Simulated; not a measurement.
Reactions of C2H9BOSSi, SMILES `CCB(S)O[SiH3]`.

Gas-phase electronic energies from the program, PBE0-D4/def2-TZVP geometries. CCSD(T)/CBS is the MP2 limit (def2-TZVPP, def2-QZVPP) plus CCSD(T) − MP2 in def2-TZVPP, frozen cores. This one scheme is used for every species. For Ge outer-core shells are correlated without core-valence functions, which leaves a few kJ/mol of doubt a bond. Scalar relativity is left out up to krypton. Each species was taken in one conformer, which may not be the lowest.

| reaction | MP2/CBS(def2) (kcal/mol) |
| --- | --- |
| `CCB(S)O[SiH3]` + `CO[SiH2]S` → `CO[SiH2]SC` + `CB(S)O[SiH3]` | -1.2 |
| `CCB(S)O[SiH3]` + `C[SiH](S)S` → `CS[SiH](C)S` + `CB(S)O[SiH3]` | 0.1 |
| `CCB(S)O[SiH3]` + `[F][GeH]([SH])[Cl]` → `CCB(S)S` + `[F][GeH]([Cl])[O][SiH3]` | 8.9 |
| `CCB(S)O[SiH3]` + `Cl[SiH2][NH][GeH3]` → `CC[N]([GeH3])[SiH2]Cl` + `[SiH3]OBS` | 17.3 |
| `CCB(S)O[SiH3]` + `CNCF` → `CN([SiH3])CF` + `CCB(O)S` | 10.7 |
| `CCB(S)O[SiH3]` + `N[SiH](N)[SiH3]` → `NB(S)O[SiH3]` + `CC[SiH](N)[SiH3]` | -7.6 |
| `CCB(S)O[SiH3]` + NH₃ → `CCB(N)S` + silanol | 2.7 |
| `CCB(S)O[SiH3]` + `NB(O)O` → `NB(O)O[SiH3]` + `CCB(O)S` | -0.9 |
| `CCB(S)O[SiH3]` + `C[O][Al]([OH])[F]` → `C[O][Al]([F])[O][SiH3]` + `CCB(O)S` | -4.6 |
| `CCB(S)O[SiH3]` + `CCC(=O)OC` → `CB(S)O[SiH3]` + `CCOC(=O)CC` | -4.4 |

**Question.** Give the CCSD(T)/CBS values in the same order. (Estimate.)

**Answer.** The program gave: -0.7, 0.7, 9.7, 17.0, 11.0, -7.7, 3.3, -1.0, -4.9, -4.5 kcal/mol.

Largest T1 diagnostic: 0.013, for `CCC(=O)OC`.

Wall times of runs on species here (4 to 17 atoms): PBE0-D4/def2-TZVPP single point (27 runs), 0.46 to 12 s each on 2 to 4 threads, plus one NVIDIA H100 GPU for 6 of the runs; PBE0-D4/def2-TZVP vibrational analysis (23 runs), 7.5 s to 4 min each on 2 to 4 threads, plus one NVIDIA H100 GPU for 6 of the runs. They ran on various AMD EPYC, Arm Neoverse and Intel Xeon processors (where recorded). Some hosts and some GPUs were shared with other jobs. The program was a development build.
